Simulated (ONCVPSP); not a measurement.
## Plane-wave convergence, ONCV potential for Ti (Z = 22)

Ti (Z = 22), optimised norm-conserving Vanderbilt (ONCV), made with ONCVPSP 4.0.1 (PBE, non-relativistic). Core [Ar], reference 3d2 4s2. Waves: 4s: rc 2.30 bohr, ncon 4, nbas 8, qcut 2.6 1/bohr, 1 projector; p scattering state at 0.15 Ha: rc 2.55 bohr, ncon 3, nbas 6, qcut 3.9 1/bohr, 2 projectors, debl 2.7 Ha; 3d: rc 1.40 bohr, ncon 5, nbas 9, qcut 9 1/bohr, local; f scattering state at 0.05 Ha: rc 1.85 bohr, ncon 4, nbas 7, qcut 6.1 1/bohr, 2 projectors, debl 0.5 Ha. Local part: the d channel. Core correction: Teter function, fcfact 4.75, rcfact 1.7.

In the p channel the program set the typed energies aside and used 0.050, 2.750 Ha.

Task: For each optimised wave give the share of its norm inside rc, the residual kinetic energy above qcut (Ha) and the cutoffs (Ha) for errors of 10, 1, 0.1 and 0.01 mHa per electron.

Result:

| wave | norm inside rc | residual KE | 10 mHa | 1 mHa | 0.1 mHa | 0.01 mHa |
| --- | --- | --- | --- | --- | --- | --- |
| 4s | 0.160 | 2.7e-04 | 1.4 | 2.6 | 17.1 | 33.2 |
| p projector 1 | 0.219 | 3.5e-05 | 0.9 | 2.4 | 6.4 | 17.8 |
| p projector 2 | 0.188 | 8.4e-03 | 6.8 | 23.7 | 46.1 | 100.3 |
| 3d | 0.519 | 7.6e-04 | 32.1 | 39.7 | 126.6 | 153.1 |
| f projector 1 | 0.000 | 2.1e-09 | 0.0 | 0.2 | 0.4 | 1.0 |
| f projector 2 | 0.009 | 3.8e-06 | 2.0 | 5.9 | 11.6 | 16.7 |

The occupied waves need 40 Ha and 127 Ha for 1 and 0.1 mHa. Rows with under 1 % of the norm inside rc give no meaningful cutoff. Note: ghosts flagged at negative energy: s at -192.3 eV; GHOST(+) flagged for p at 2.64 eV. A true bound ghost makes a file unfit for plane-wave use. 1 of 4 tests not solved or not reliable.

Cost: the ONCVPSP run behind this took 3.1 s (wall time) on one thread (processor not recorded).
